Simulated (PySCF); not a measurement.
Mean polarisability (bohr³) of eight silicon and germanium compounds: PBE beside r2SCAN, computed with PySCF for isolated molecules in the bases named; differences from unrounded values. The eight are the first of their class met in an unordered collection, after screening for sound electronic states; none was chosen by its value. Each molecule has one DFT geometry for both levels.

```tsv
molecule	basis	r2SCAN
C2H5NOSi, SMILES N#CC[SiH2]O	def2-TZVP	55.3
CH5BrOSi, SMILES CO[SiH2]Br	def2-TZVP	60.1
CH5FO3Si, SMILES CO[Si](O)(O)F	def2-TZVP	44.3
C3H5NOSi, SMILES C1=CC=N[Si@@H]1O	def2-TZVP	64.4
Si(F)(Cl)2(vinyl) (C2H3Cl2FSi), SMILES C=C[Si](F)(Cl)Cl	def2-TZVP	69.2
Si(Cl)2(OH)(NH2) (Cl₂H₃NOSi), SMILES O[Si](N)(Cl)Cl	def2-TZVP	57.0
CH₈GeOSi, SMILES C[SiH2][O][GeH3]	def2-TZVP	72.1
CH6BFGeO, SMILES CO[B](F)[GeH3]	def2-TZVP	62.8
```

Q: Estimate the PBE values and say how PBE differs from r2SCAN over the set. (Estimate from the structure and the level; the computed values follow.)

A: 
```tsv
molecule	PBE	difference
C2H5NOSi, SMILES N#CC[SiH2]O	56.8	1.5
CH5BrOSi, SMILES CO[SiH2]Br	62.1	2.0
CH5FO3Si, SMILES CO[Si](O)(O)F	46.1	1.8
C3H5NOSi, SMILES C1=CC=N[Si@@H]1O	65.9	1.5
Si(F)(Cl)2(vinyl) (C2H3Cl2FSi), SMILES C=C[Si](F)(Cl)Cl	71.1	1.9
Si(Cl)2(OH)(NH2) (Cl₂H₃NOSi), SMILES O[Si](N)(Cl)Cl	59.0	2.0
CH₈GeOSi, SMILES C[SiH2][O][GeH3]	74.4	2.3
CH6BFGeO, SMILES CO[B](F)[GeH3]	64.7	1.9
```
PBE lies below r2SCAN in 0 and above it in 8 of the eight; the mean signed difference is 1.9 and the largest 2.3 bohr³.
